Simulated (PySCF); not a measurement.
Method used: PBE0/pcSseg-1 in PySCF (dipole) on a GFN2-xTB geometry, gas phase. One conformer each; commonest isotopes, rigid rotors.

Species:
1. `[CH2:1]=[CH:2][C@@H:3]1[C@@H:4]([CH3:5])[CH2:6][P@H:7]1=[O:8]` with C1–C2–C3–C4 129°, C2–C3–C4–C5 94°, C3–C4–C6–P7 20°, C4–C6–P7–O8 -139°, C2–C3–P7–C6 139°
2. `CN(C)c1cccnc1`
3. `[CH3:1][CH2:2][P@:3]1(=[O:4])[CH:5]=[CH:6][CH2:7][CH2:8]1` with C1–C2–P3–O4 58°, C2–P3–C5–C6 -99°, C5–C6–C7–C8 -15°, C6–C7–C8–P3 20°, C2–P3–C8–C7 91°
4. `[Cl:1][CH2:2][CH:3]1[CH2:4][CH2:5]1` with Cl1–C2–C3–C4 151°

Rotational constants (MHz) and dipole components (D):

| set | A | B | C | μa | μb | μc |
| --- | --- | --- | --- | --- | --- | --- |
| P | 11781 | 2066 | 1901 | 2.03 | 0.94 | 0.16 |
| Q | 1958 | 1717 | 1013 | 3.41 | 1.83 | 1.75 |
| R | 3601 | 1256 | 943.6 | 3.42 | 1.83 | 0.20 |
| S | 2787 | 1363 | 1254 | 2.20 | 3.27 | 2.11 |

**Question.** Match each set to its species.

**Answer.** P = 4, Q = 1, R = 2, S = 3.

- 1 (set Q): mass 130.1 u, 8 heavy atoms, longest extent 6.4 Å, C1, asymmetric top, Ia, Ib, Ic = 258.2, 294.4, 498.8 u·Å².
- 2 (set R): mass 122.1 u, 9 heavy atoms, longest extent 7.1 Å, asymmetric top, Ia, Ib, Ic = 140.3, 402.4, 535.6 u·Å².
- 3 (set S): mass 130.1 u, 8 heavy atoms, longest extent 6.8 Å, C1, asymmetric top, Ia, Ib, Ic = 181.4, 370.7, 403.0 u·Å².
- 4 (set P): mass 90.0 u, 5 heavy atoms, longest extent 4.9 Å, C1, near-prolate asymmetric top, Ia, Ib, Ic = 42.9, 244.6, 265.8 u·Å².

Point groups hold within 0.08 Å; constants that symmetry makes equal can differ a little in the computed geometry, and forbidden dipole components can keep a residue. No structure here is proved a minimum.

Run times: 4 timed runs behind this (PBE0/pcSseg-1 NMR shielding; inputs of 12 to 19 atoms) took 9.4 s to 1.8 min of wall time each, on one thread of Arm Neoverse V1 (where recorded). Some hosts were shared with other jobs, which can slow a run.
